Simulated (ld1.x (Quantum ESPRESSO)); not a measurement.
**Li PAW: all-electron and pseudo phase curves**

lithium (Li), PAW, made with ld1.x (Quantum ESPRESSO) 7.5 (LDA (PZ), fully relativistic). Core [He], reference 2s0.5 2p0 (charge +0.5). Waves: 2s (bound): rcut 3.10, rcutus 3.35 bohr; 2s channel at 0.35 Ry: rcut 3.10, rcutus 3.35 bohr; 2p (bound, empty): rcut 3.25, rcutus 4.40 bohr; 2p channel at 0.55 Ry: rcut 3.25, rcutus 4.40 bohr. Local part: all-electron potential smoothed inside 3.55 bohr (lloc = -1). Core correction: a·sin(br)/r model core, default radius (ld1.x builds one for every PAW set, though the input has nlcc=.false.). Augmentation charge: PSQ, inside the norm-conserving radii.

Open shells are filled in proportion to 2j + 1 (rel_dist='average').

The phase is arctan(r·u′/u) with u = r·R(r), unwrapped; energies in Ry, scanned from -2 to 5 Ry. A pole is an energy at which the radial function vanishes at the test radius. The pseudo phase is shifted by a multiple of π to meet the all-electron one at the reference energy, and phase errors are pseudo minus all-electron; the curves can meet again beyond the range given. Levels narrower than the energy grid can be missing from the lists of poles.

**Question.** For each channel, where are the poles, and over which energies does the pseudopotential scatter like the atom?

**Answer.**

| channel | radius (bohr) | reference energy (Ry) | poles, all-electron | poles, pseudo | unbroken range about the reference energy with phases within 0.05 rad | phase error 1 Ry above the reference energy (rad) |
| --- | --- | --- | --- | --- | --- | --- |
| s | 4.75 | -0.39 | -0.19, 1.55, 4.33 | -0.19, 1.56, 4.71 | below 2.5 | +0.001 |
| p1/2 | 4.75 | -0.25 | -0.02, 1.43, 3.82 | -0.02, 1.49 | below 1.9 | +0.004 |
| p3/2 | 4.75 | -0.25 | -0.02, 1.43, 3.82 | -0.02, 1.49 | below 1.9 | +0.004 |

The ghost test of this file was not conclusive.

Phases in the s channel:

```tsv
E (Ry)	all-electron	pseudo
-2.00	1.403	1.403
-1.76	1.389	1.389
-1.52	1.369	1.369
-1.28	1.341	1.341
-1.04	1.295	1.295
-0.80	1.199	1.199
-0.56	0.790	0.790
-0.32	-1.329	-1.329
-0.08	-1.667	-1.667
0.16	-1.841	-1.841
0.40	-2.198	-2.198
0.64	-3.716	-3.715
0.88	-4.417	-4.416
1.12	-4.587	-4.586
1.36	-4.668	-4.667
1.60	-4.722	-4.720
1.84	-4.770	-4.766
2.08	-4.823	-4.816
2.32	-4.904	-4.885
2.56	-5.093	-5.022
2.80	-6.111	-5.522
3.04	-7.432	-7.142
3.28	-7.660	-7.573
3.52	-7.743	-7.695
3.76	-7.789	-7.754
4.00	-7.821	-7.790
4.24	-7.846	-7.816
4.48	-7.868	-7.837
4.72	-7.890	-7.854
4.96	-7.915	-7.871
```

Timing: the run behind this took 0.49 s of wall time on one thread (processor not recorded).
